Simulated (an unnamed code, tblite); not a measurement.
Forces on SiMe3(NHEt) (C5H15NSi) at its PBE-D4/def2-SVP geometry. The state is a singlet with charge 0.

The xTB rows come from tblite.

GFN1-xTB (tblite), largest force 1.16 eV/Å:

```xyz
22
positions Å, forces eV/Å
C    -0.749   -1.762   -0.490   -0.285   -0.285   -0.235
C     2.125   -0.693   -0.534    0.331    0.013   -0.241
C     0.705   -1.222    2.188    0.010   -0.089    0.377
C    -0.357    1.901   -0.616    0.486    0.817   -0.670
C    -1.836    1.924   -1.023   -0.629   -0.099    0.107
N    -0.047    1.040    0.513   -0.292   -0.832    0.426
Si    0.485   -0.631    0.407   -0.190    0.689    0.034
H    -0.915   -1.424   -1.534   -0.064   -0.289    0.410
H    -1.734   -1.766    0.022    0.330   -0.143   -0.357
H    -0.382   -2.810   -0.535   -0.340    0.412   -0.069
H     2.498   -1.735   -0.611    0.028    0.518   -0.051
H     2.898   -0.083   -0.024   -0.137   -0.312   -0.364
H     2.017   -0.306   -1.568    0.242   -0.182    0.399
H     1.434   -0.590    2.735   -0.329   -0.381   -0.026
H     1.077   -2.268    2.210   -0.135    0.437    0.192
H    -0.255   -1.201    2.745    0.505   -0.058   -0.054
H    -0.525    1.318    1.375    0.147    0.249   -0.492
H    -0.025    2.946   -0.407   -0.230   -0.438    0.083
H     0.257    1.572   -1.483   -0.333    0.047    0.318
H    -2.186    0.912   -1.314    0.240    0.502    0.144
H    -2.013    2.611   -1.877    0.254   -0.389    0.470
H    -2.473    2.267   -0.181    0.388   -0.187   -0.401
```

GFN2-xTB (tblite), largest force 0.92 eV/Å:

```
C -0.545 -0.531 -0.426
C 0.735 -0.002 -0.455
C 0.076 -0.257 0.816
C 0.408 0.196 -0.324
C -0.602 -0.049 -0.017
N -0.077 -0.205 0.085
Si -0.360 0.843 -0.025
H 0.069 -0.275 0.674
H 0.605 -0.075 -0.385
H -0.336 0.686 0.005
H -0.167 0.737 0.043
H -0.439 -0.442 -0.406
H 0.131 -0.259 0.696
H -0.516 -0.483 -0.304
H -0.240 0.740 0.042
H 0.700 -0.024 -0.319
H 0.202 -0.058 -0.590
H -0.231 -0.494 0.117
H -0.372 -0.001 0.510
H 0.296 0.595 0.189
H 0.231 -0.441 0.539
H 0.435 -0.204 -0.463
```

PBE-D4/def2-TZVP (unnamed code), largest force 0.39 eV/Å:

```
C -0.094 -0.069 -0.075
C 0.116 0.015 -0.085
C 0.007 -0.032 0.148
C 0.159 0.236 -0.265
C -0.260 -0.027 -0.033
N 0.023 -0.296 0.225
Si -0.068 0.186 0.008
H 0.043 -0.091 0.264
H 0.260 0.000 -0.130
H -0.089 0.272 0.013
H -0.098 0.268 0.022
H -0.203 -0.165 -0.131
H 0.030 -0.101 0.266
H -0.187 -0.170 -0.145
H -0.096 0.271 -0.006
H 0.249 -0.007 -0.144
H 0.105 -0.068 -0.219
H -0.086 -0.282 -0.023
H -0.162 0.057 0.228
H 0.102 0.261 0.079
H 0.071 -0.171 0.213
H 0.180 -0.087 -0.211
```

Wall time with 22 atoms in the input: PBE-D4/def2-TZVP single point in the unnamed code, 2.6 s on 4 threads, on Intel Xeon 6975P-C. The hosts were shared, so the times are rough. The unnamed code was a development build.
